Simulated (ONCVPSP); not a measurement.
## Scattering properties, ONCV potential for thulium (Tm)

```json
{
 "Element": "Tm (Z = 69)",
 "Generator": "ONCVPSP 4.0.1",
 "Type": "optimised norm-conserving Vanderbilt (ONCV)",
 "Functional": "Wu-Cohen",
 "Relativity": "fully relativistic",
 "Frozen core": "[Kr]",
 "Valence charge": "33",
 "Reference configuration": "4d10 4f12 5s2 5p6 5d1 6s2",
 "Partial waves": "5s+6s: rc 2.15 bohr, ncon 4, nbas 7, qcut 6.3 1/bohr, 2 projectors; 5p: rc 1.45 bohr, ncon 5, nbas 8, qcut 5.9 1/bohr, 2 projectors, debl 4 Ha; 4d+5d: rc 1.10 bohr, ncon 3, nbas 7, qcut 11.2 1/bohr, 2 projectors; 4f: rc 0.85 bohr, ncon 4, nbas 9, qcut 23 1/bohr, 2 projectors, debl 3.2 Ha",
 "Local potential": "polynomial inside 0.80 bohr (lpopt 5, dvloc0 3 Ha)",
 "Core correction": "none"
}
```

Open shells are filled in proportion to 2j + 1.

The phase is arctan(r·R′/R) of the radial function R(r), unwrapped; energies in Ha, scanned from -8 to 5 Ha. A pole is an energy at which the radial function vanishes at the test radius. The pseudo phase is shifted by a multiple of π to meet the all-electron one at the reference energy, and phase errors are pseudo minus all-electron; the curves can meet again beyond the range given. Levels narrower than the energy grid can be missing from the lists of poles.

Task: For each channel, where are the poles, and over which energies does the pseudopotential scatter like the atom?

Result:

```tsv
channel	radius (bohr)	reference energy (Ha)	poles, all-electron	poles, pseudo	unbroken range about the reference energy with phases within 0.05 rad	phase error 1 Ha above the reference energy (rad)
s	2.18	-0.17	-1.96, 3.35	-1.96, 3.28	below 5.0	-0.001
p3/2	1.47	-1.05	1.87	1.87	below 3.3	-0.000
p1/2	1.47	-1.28	1.14	1.14	the whole range	-0.000
d5/2	1.12	-0.07	-5.99	-5.99	the whole range	-0.000
d3/2	1.12	-0.08	-6.34	-6.34	the whole range	-0.000
f7/2	0.86	-0.33	2.46	2.46	the whole range	+0.000
f5/2	0.86	-0.38	2.35	2.35	the whole range	+0.000
```

Note: ghosts flagged at negative energy: s at -265.9 eV; GHOST(+) flagged for p3/2 at 90.4 eV, p1/2 at 145.9 eV. A true bound ghost makes a file unfit for plane-wave use.

Phases in the d5/2 channel:

```
E (Ha)  all-electron  pseudo
 -7.96         0.994   0.994
 -7.60         0.818   0.817
 -7.24         0.366   0.365
 -6.88        -0.657  -0.657
 -6.52        -1.280  -1.280
 -6.16        -1.509  -1.509
 -5.80        -1.620  -1.620
 -5.44        -1.688  -1.688
 -5.08        -1.737  -1.737
 -4.72        -1.775  -1.775
 -4.36        -1.808  -1.808
 -4.00        -1.839  -1.839
 -3.64        -1.868  -1.868
 -3.28        -1.898  -1.898
 -2.92        -1.929  -1.929
 -2.56        -1.962  -1.962
 -2.20        -1.999  -1.999
 -1.84        -2.040  -2.040
 -1.48        -2.088  -2.088
 -1.12        -2.143  -2.143
 -0.76        -2.210  -2.210
 -0.40        -2.291  -2.291
 -0.04        -2.392  -2.392
  0.32        -2.517  -2.517
  0.68        -2.672  -2.672
  1.04        -2.861  -2.862
  1.40        -3.080  -3.080
  1.76        -3.312  -3.312
  2.12        -3.535  -3.535
  2.48        -3.731  -3.730
  2.84        -3.893  -3.892
  3.20        -4.024  -4.022
  3.56        -4.127  -4.126
  3.92        -4.211  -4.209
  4.28        -4.279  -4.277
  4.64        -4.334  -4.333
  5.00        -4.381  -4.379
```

Cost: the ONCVPSP run behind this took 17 s of wall time on one thread (processor not recorded).
